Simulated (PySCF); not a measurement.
CH3BBrFO (SMILES COB(F)Br), singlet, at a GFN2-xTB geometry, atoms displaced at random by about 0.03 Å a coordinate.

The PySCF input:
```python
from pyscf import gto, scf, dft

mol = gto.Mole()
mol.atom = '''
    B     0.625138    0.279991   -0.436281
    F     1.537953    1.303696   -0.387805
    Br   -0.719334    0.244465    0.904971
    O     0.801856   -0.545363   -1.435059
    C     0.020059   -1.690381   -1.739584
    H    -0.400633   -1.598687   -2.681459
    H     0.684692   -2.591839   -1.632621
    H    -0.783154   -1.821818   -0.972112
'''
mol.basis = '6-31g'
mol.charge = 0
mol.spin = 0
mol.verbose = 3
mol.build()

mf = dft.RKS(mol)
mf.xc = 'b3lyp'
mf.kernel()
g = mf.nuc_grad_method()
grad = g.kernel()
```

Task: Estimate the nuclear repulsion energy that B3LYP/6-31G, gradient run with PySCF returns for this input.

Result: 312.8293 Eh

Task: Estimate the total energy that B3LYP/6-31G, gradient returns for this input.

Result: -2813.6940 Eh

Task: What is the computed number of basis functions (B3LYP/6-31G, gradient)?

Result: 69

Task: Estimate the Mulliken (on the basis functions themselves) charges in atom order that B3LYP/6-31G, gradient returns for this input.

Result: B1 0.42, F2 -0.30, Br3 -0.01, O4 -0.45, C5 -0.17, H6 0.18, H7 0.17, H8 0.16

Task: What is the computed dipole moment (B3LYP/6-31G, gradient)?

Result: 3.34 D

Task: Estimate the HOMO energy that B3LYP/6-31G, gradient returns for this input.

Result: -8.47 eV

Task: Roughly what does it cost on one core?

Result: roughly 19 core-seconds.
